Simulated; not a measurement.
Program: an electronic-structure code. Geometries: PBE0-D4/def2-TZVP. ΔE: electronic, gas phase. CCSD(T)/CBS is the MP2 limit (def2-TZVPP, def2-QZVPP) plus CCSD(T) − MP2 in def2-TZVPP, frozen cores. This one scheme is used for every species. Functionals use def2-TZVPP. B3LYP here is the variant with VWN-RPA as its local correlation; programs differ in this. One conformer a species, not always the lowest.

Consider the hydrogenolysis of the Al–Al bond: `[CH3][Al]([CH3])[AlH][Cl]` + H₂ → `[CH3][AlH][CH3]` + `[AlH2][Cl]`.

`[CH3][Al]([CH3])[AlH][Cl]`:

Cartesian coordinates in Å:
```
C -1.894 -0.159 -0.391
Al 0.012 0.085 -0.026
C 0.907 1.760 -0.506
Al 1.356 -1.848 1.100
Cl 0.271 -3.630 1.495
H -2.109 0.015 -1.451
H -2.265 -1.151 -0.128
H -2.484 0.579 0.166
H 1.667 1.581 -1.276
H 0.219 2.519 -0.889
H 1.441 2.187 0.349
H 2.878 -1.938 1.557
```

H₂:

Z-matrix (Å, degrees):
```
H
H 1 0.746
```

`[CH3][AlH][CH3]`:

```xyz
10

C     0.797    0.434   -1.470
Al    0.272   -0.671    0.054
C    -0.969   -0.006    1.409
H    -0.081    0.799   -2.013
H     1.441   -0.087   -2.182
H     1.334    1.326   -1.127
H     0.866   -2.142    0.222
H    -1.365    0.988    1.185
H    -1.818   -0.687    1.534
H    -0.477    0.045    2.387
```

`[AlH2][Cl]`:

```xyz
4

Al    0.010   -0.107   -0.119
Cl   -0.116    1.290    1.440
H    -1.339   -0.584   -0.779
H     1.445   -0.599   -0.542
```

| level | ΔE (kcal/mol) |
| --- | --- |
| PBE0-D4 | -1.1 |
| B3LYP-D4 | -3.7 |
| ωB97X-V | -4.1 |
| PBE | -0.8 |
| SCS-MP2/def2-TZVPP | -4.7 |
| CCSD(T)/def2-TZVPP | -2.9 |
| HF/def2-QZVPP | -9.6 |
| HF/CBS(def2) | -9.6 |

Q: What does CCSD(T)/CBS give? (Best estimate.)

A: Computed: -2.6 kcal/mol. The listed levels differ from it by 1.5, -1.1, -1.5, 1.8, -2.1, -0.3, -7.0, -7.0 kcal/mol.

Largest T1 diagnostic among the species: 0.010.

In def2-TZVPP, CCSD(T) changes the Hartree–Fock value by +6.6 kcal/mol (the triples alone add +1.2 kcal/mol) and MP2 changes it by +5.8 kcal/mol. From PBE to PBE0 (25 % exact exchange), in def2-TZVPP and without D4, ΔE moves by −1.4 kcal/mol.

CCSD(T)/CBS has its own doubt, a few kJ/mol and more with outer-core shells, so smaller differences from it don't rank the levels.

Wall-clock times of runs on species here (2 to 12 atoms): PBE0-D4/def2-TZVPP single point (4 runs), 0.05 to 7.5 s each; CCSD(T)/def2-QZVPP single point (2 runs), 0.15 to 4.3 s each; PBE0-D4/def2-TZVP vibrational analysis (3 runs), 0.15 to 90 s each; wB97X-V/def2-TZVPP single point (4 runs), 0.15 to 18 s each; CCSD(T)/def2-TZVPP single point (4 runs), 0.1 s to 5.3 min each; MP2/def2-QZVPP single point (2 runs), 18 to 49 s each. They ran on 2 to 4 threads of Arm Neoverse N1 or Arm Neoverse V1 (where recorded). Some hosts were shared with other jobs. The program was a development build.
